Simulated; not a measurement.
Gas-phase reaction (SMILES): [TeH][Ge]([TeH])([TeH])[TeH] → [Te][Ge]([TeH])([TeH])[TeH] + H atom; the H-Te bond at the site shown breaks (other sites are not compared here).

Geometries: B3LYP-D3(BJ)/def2-TZVP minima from the program, one conformer each, not searched for the lowest. Cores are frozen in the correlated levels unless marked. UHF or UKS for open shells. Spin-orbit coupling is left out. The frozen core is the preceding noble-gas configuration, with the filled d and f shells of earlier blocks. Past Kr the def2 sets carry scalar-relativistic core potentials. CBS marks a two-point X^-3 extrapolation of the correlation energy; Hartree-Fock from the larger set. Thermal terms are rigid-rotor harmonic-oscillator values from B3LYP-D3(BJ) frequencies at 298.15 K and 1 atm. 1 Eh = 627.5095 kcal/mol. Atoms have translation alone.

```tsv
species	E, CCSD(T)/CBS(def2-TZVPP,def2-QZVPP) (Eh)	E, wB97M-V/def2-TZVPD (Eh)	H - E (Eh)
[TeH][Ge]([TeH])([TeH])[TeH]	-3146.72303	-3151.37041	0.04153
[Te][Ge]([TeH])([TeH])[TeH]	-3146.10707	-3150.76169	0.03436
H atom	-0.49998	-0.49411	0.00236
```

Work out ΔE and ΔH at 298.15 K at the first level, then ΔH at the second.


1. ΔE = [(-3146.10707) + (-0.49998)] - [(-3146.72303)] = 0.11598 Eh = 72.8 kcal/mol at CCSD(T)/CBS(def2-TZVPP,def2-QZVPP).
2. The terms H - E add up to -0.00481 Eh, so ΔH = (0.11598 + (-0.00481))×627.5095 = 69.8 kcal/mol.
3. At wB97M-V/def2-TZVPD the same steps give ΔE = 71.9 and ΔH = 68.9 kcal/mol, a shift of -0.9 from the first level.
4. These values are not checked against measurement here, since the tables used lack a sound gas-phase enthalpy of formation for at least one species.
